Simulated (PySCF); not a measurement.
Gas-phase XPS of `CC#C[SiH3]`, computed

C3H6Si.
Numbering: `[CH3:1][C:2]#[C:3][SiH3:4]`

The calculation used PySCF 2.14.0, delta-SCF UKS SCAN, pcX-2 on the ionised atom, pcseg-1 elsewhere, spin-free X2C. Vertical ΔSCF values, vacuum level as zero.

Question: What binding energy does each computed site have?

Answer: 
```csv
atom(s),bonded to,level,binding energy (eV),2p1/2 (eV),above the level's lowest (eV),count
Si4,C and 3 H,Si 2p3/2,106.95,107.57,0.00,1
C3,C (triple bond) and Si,C 1s,289.67,–,0.00,1
C2,C (triple bond) and C,C 1s,290.46,–,+0.79,1
C1,C and 3 H,C 1s,291.76,–,+2.09,1
Si4,C and 3 H,Si 1s,1846.78,–,0.00,1
```

Lowest listed C 1s: C3, bonded to C (triple bond) and Si. Highest, 2.09 eV above it: C1, bonded to C and 3 H. Summing the Pauling electronegativity differences to the bonded atoms, each weighted by its formal bond order, gives -0.65 for the lowest site and -1.05 for the highest; the largest sum, 0.00, belongs to C2, 1.30 eV below the top. The smallest sum, -1.05, belongs to C1, 2.09 eV above the lowest.

Question: Which effective nuclear charge Zeff reproduces each element's mean 1s value in the hydrogen-like formula E = 13.606 eV × Zeff²?

Answer: C (Z = 6): mean 290.6 eV, Zeff = 4.62, Z − Zeff = 1.38; Si (Z = 14): mean 1846.8 eV, Zeff = 11.65, Z − Zeff = 2.35. Means run over the listed sites, weighted by atom count.

Question: Which photon wavelength matches the C 1s of C2 threshold?

Answer: λ = hc/E = 12398.42 eV Å / 290.46 eV = 42.685 Å.

The unrestricted hole states depart most from a pure doublet (⟨S²⟩ = 0.75; over 0.85 named) for C 1s of C2 (0.87), which makes this value less certain. The 2p values aren't plain energy differences: one relaxed spin-free 2p hole is combined with a matrix within the shell (ground-state 2p orbital-energy differences and spin–orbit coupling). 2p3/2, the mean of its two sublevels, lies a third of the splitting below the shell's mean and 2p1/2 two thirds above it; the statistical areas are 2:1. 2p1/2 minus 2p3/2 (ligand field included): Si 0.62 eV. Geometry: PBE0-D3(BJ)/def2-SVP; no solvent, vibrations or thermal averaging.

Cost: the PySCF run behind this (10 atoms in its input) took 22 s on one thread (processor not recorded).
